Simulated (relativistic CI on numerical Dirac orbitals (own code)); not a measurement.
One change at a time: Mt LXXXVI

Base calculation: Dirac-Coulomb-Breit CI, KLI orbitals optimised for each configuration, model QED, unscaled Slater integrals.

Configurations in the expansion (outside the closed core [Ne]): 3s²3p⁶3d⁶, 3s²3p⁵3d⁷, 3s²3p⁴3d⁸, 3s3p⁶3d⁷, 3p⁶3d⁸, 3s3p⁵3d⁸, 3s²3p⁶3d⁵4s, 3s²3p⁶3d⁵4p, 3s²3p⁴3d⁷4s, 3s²3p⁶3d⁵4d, 3s²3p⁵3d⁶4s, 3s²3p⁶3d⁵4f, 3s²3p⁶3d⁴4s², 3s²3p⁶3d⁵5s, 3s²3p⁵3d⁵4s², 3s3p⁶3d⁶4s. Levels of other configurations are missing.

Variants: (1) only the first 3 configurations. Shifts of the energy above 3s²3p⁶3d⁶ ³F4, in eV, for the lowest level and the first level of each name with at least 55 % of one term (blank where a level changes its place among those of its configuration and J or its character, or is not in the variant):

| Level | Base | Δ(1) |
| --- | --- | --- |
| 3s²3p⁶3d⁶ ³F4 | 0.00 | 0.00 |
| 3s²3p⁶3d⁶ ³P0 | 51.25 | +0.28 |
| 3s²3p⁶3d⁶ ³H6 | 431.89 | -0.26 |
| 3s²3p⁶3d⁶ ³G5 | 433.79 | -0.21 |
| 3s²3p⁶3d⁶ ³F3 | 478.57 | +0.09 |
| 3s²3p⁶3d⁶ ³P1 | 479.67 | +0.17 |
| 3s²3p⁶3d⁶ ⁵D2 | 855.97 | -0.16 |
| 3s²3p⁶3d⁶ ⁵D0 | 860.12 | -0.31 |
| 3s²3p⁶3d⁶ ³H5 | 867.42 | -0.32 |
| 3s²3p⁶3d⁶ ¹I6 | 869.90 | -0.37 |
| 3s²3p⁶3d⁶ ¹S0 | 979.20 | +0.19 |
| 3s²3p⁵3d⁷ ³P°0 | 991.54 | +0.41 |
| 3s²3p⁵3d⁷ ³F°4 | 1018.10 | -0.18 |
| 3s²3p⁵3d⁷ ⁵G°5 | 1405.17 | -0.39 |

At this charge energies of transitions that change n are usually good to better than 1 %, and those within a shell (Δn = 0) to a few per cent.

Ionisation energy from the two ground configurations alone: base 12318.8 eV. The NIST ASD value (theoretical) is 12320 eV.

LS names give the leading component of a level, which can be under half, so a name can repeat, a term be missing and a line seem to break the LS rules.

Time and hardware: of two timed runs behind this, the shorter took 0.17 s of wall time and the longer 1.3 s, on one thread (processor not recorded).
